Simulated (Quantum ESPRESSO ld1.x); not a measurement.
Species: Ge12+. Configuration: [Ar] 3d2. Method: Dirac Kohn-Sham, relativistic LDA (MacDonald-Vosko exchange, VWN5 correlation), spin-unpolarised, spherical densities, point nucleus; open shells fill j = l - 1/2 first; computed with ld1.x of Quantum ESPRESSO 7.5.

Unscreened Slater integrals over Kohn-Sham orbitals (eV). Large and small components are both included. Empty in this configuration: 3d5/2.

\begin{tabular}{lr}
integral & value \\ \hline
F0(3d3/2,3d3/2) & 45.978 \\
F2(3d3/2,3d3/2) & 23.081 \\
F0(3d3/2,3p3/2) & 44.008 \\
F2(3d3/2,3p3/2) & 21.431 \\
G1(3d3/2,3p3/2) & 24.611 \\
G3(3d3/2,3p3/2) & 15.853 \\
F0(3d3/2,3p1/2) & 44.311 \\
G1(3d3/2,3p1/2) & 25.038 \\
F0(3d3/2,3s1/2) & 44.003 \\
G2(3d3/2,3s1/2) & 18.923 \\
F0(3d3/2,3d5/2) & 45.892 \\
F2(3d3/2,3d5/2) & 23.050 \\
G2(3d3/2,3d5/2) & 23.001 \\
G4(3d3/2,3d5/2) & 14.720 \\
F0(3p3/2,3p3/2) & 42.864 \\
F2(3p3/2,3p3/2) & 21.672 \\
F0(3p3/2,3p1/2) & 43.127 \\
G2(3p3/2,3p1/2) & 21.761 \\
F0(3p3/2,3s1/2) & 42.829 \\
G1(3p3/2,3s1/2) & 28.276 \\
F0(3p3/2,3d5/2) & 43.936 \\
F2(3p3/2,3d5/2) & 21.428 \\
G1(3p3/2,3d5/2) & 24.651 \\
G3(3p3/2,3d5/2) & 15.878 \\
F0(3p1/2,3p1/2) & 43.397 \\
F0(3p1/2,3s1/2) & 43.086 \\
G1(3p1/2,3s1/2) & 28.325 \\
F0(3p1/2,3d5/2) & 44.237 \\
G3(3p1/2,3d5/2) & 16.079 \\
F0(3s1/2,3s1/2) & 42.858 \\
F0(3s1/2,3d5/2) & 43.932 \\
G2(3s1/2,3d5/2) & 18.947 \\
F0(3d5/2,3d5/2) & 45.806 \\
F2(3d5/2,3d5/2) & 23.020 \\
F4(3d5/2,3d5/2) & 14.732 \\
\end{tabular}

The run behind this took 1.1 s on one thread (processor not recorded).
